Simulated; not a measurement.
Results of a calculation; reference values are marked as such.
All-electron atom: Hg+ in [Xe] 4f14 5d10 6s1 (the NIST ground configuration).

Code: a radial shooting solver on a logarithmic mesh with Libxc functionals. Model: scalar-relativistic Kohn-Sham, MS2 meta-GGA, spin-polarised, spherical densities, finite nucleus; open shells are filled with parallel spins first (spin-orbit coupling, left out, can overturn this in heavy ions); meta-GGA in the generalised Kohn-Sham scheme; Fermi nuclear charge, rms radius 5.4648 fm.

Energy parts (eV):
| part | energy |
|---|---|
| total | -533807.82 |
| kinetic | 598915.01 |
| electron-nucleus | -1328906.48 |
| Hartree | 206219.08 |
| exchange-correlation | -10035.44 |

Orbitals (lengths in bohr, moments of r in powers of bohr; r(90%) holds 90 % of the orbital's charge):
1s up: occ. 1; eigenvalue (eV) -83201.55; <r> 0.01659; r(90%) 0.0303; <r^2> 0.0003807
1s down: occ. 1; eigenvalue (eV) -83201.53; <r> 0.01659; r(90%) 0.0303; <r^2> 0.0003807
2s up: occ. 1; eigenvalue (eV) -14763.93; <r> 0.06989; r(90%) 0.109; <r^2> 0.005791
2s down: occ. 1; eigenvalue (eV) -14763.92; <r> 0.06989; r(90%) 0.109; <r^2> 0.005791
2p up: occ. 3; eigenvalue (eV) -12729.01; <r> 0.06328; r(90%) 0.103; <r^2> 0.004898
2p down: occ. 3; eigenvalue (eV) -12728.99; <r> 0.06328; r(90%) 0.103; <r^2> 0.004898
3s up: occ. 1; eigenvalue (eV) -3515.726; <r> 0.1805; r(90%) 0.265; <r^2> 0.03727
3s down: occ. 1; eigenvalue (eV) -3515.709; <r> 0.1805; r(90%) 0.265; <r^2> 0.03727
3p up: occ. 3; eigenvalue (eV) -2925.978; <r> 0.1821; r(90%) 0.272; <r^2> 0.03845
3p down: occ. 3; eigenvalue (eV) -2925.963; <r> 0.1821; r(90%) 0.272; <r^2> 0.03845
3d up: occ. 5; eigenvalue (eV) -2305.826; <r> 0.1651; r(90%) 0.256; <r^2> 0.03189
3d down: occ. 5; eigenvalue (eV) -2305.817; <r> 0.1651; r(90%) 0.256; <r^2> 0.03189
4s up: occ. 1; eigenvalue (eV) -783.2164; <r> 0.3990; r(90%) 0.571; <r^2> 0.1795
4s down: occ. 1; eigenvalue (eV) -783.2296; <r> 0.3990; r(90%) 0.571; <r^2> 0.1795
4p up: occ. 3; eigenvalue (eV) -589.4730; <r> 0.4250; r(90%) 0.616; <r^2> 0.2052
4p down: occ. 3; eigenvalue (eV) -589.4802; <r> 0.4250; r(90%) 0.616; <r^2> 0.2052
4d up: occ. 5; eigenvalue (eV) -359.2717; <r> 0.4487; r(90%) 0.668; <r^2> 0.2325
4d down: occ. 5; eigenvalue (eV) -359.2627; <r> 0.4487; r(90%) 0.668; <r^2> 0.2324
4f up: occ. 7; eigenvalue (eV) -104.9559; <r> 0.4827; r(90%) 0.772; <r^2> 0.2812
4f down: occ. 7; eigenvalue (eV) -104.9217; <r> 0.4826; r(90%) 0.772; <r^2> 0.2812
5s up: occ. 1; eigenvalue (eV) -127.5321; <r> 0.9041; r(90%) 1.29; <r^2> 0.9162
5s down: occ. 1; eigenvalue (eV) -127.6680; <r> 0.9047; r(90%) 1.29; <r^2> 0.9173
5p up: occ. 3; eigenvalue (eV) -76.0091; <r> 1.041; r(90%) 1.51; <r^2> 1.225
5p down: occ. 3; eigenvalue (eV) -76.1442; <r> 1.040; r(90%) 1.51; <r^2> 1.222
5d up: occ. 5; eigenvalue (eV) -19.0119; <r> 1.477; r(90%) 2.29; <r^2> 2.579
5d down: occ. 5; eigenvalue (eV) -18.7433; <r> 1.458; r(90%) 2.25; <r^2> 2.506
6s up: occ. 1; eigenvalue (eV) -15.0082; <r> 2.511; r(90%) 3.68; <r^2> 7.129
6s down: occ. 0; eigenvalue (eV) -13.9784; <r> 2.516; r(90%) 3.70; <r^2> 7.176

The highest occupied level is 6s up at -15.008 eV. Summed over all electrons, <r^2> = 50.25 bohr^2, which gives a Langevin (diamagnetic) susceptibility term of -39.8 x 10^-6 cm^3/mol. The spin density at the nucleus is 185.2 e/bohr^3 (1s 0.6, 2s 0.6, 3s 0.4, 4s 0.3, 5s 4.2, 6s 179.2). Spin moment in Bohr magnetons: 1. The electron density at the nucleus is 2.499e+06 e/bohr^3 (large components only).

Timing: the run behind this took 0.19 s on one thread (processor not recorded).
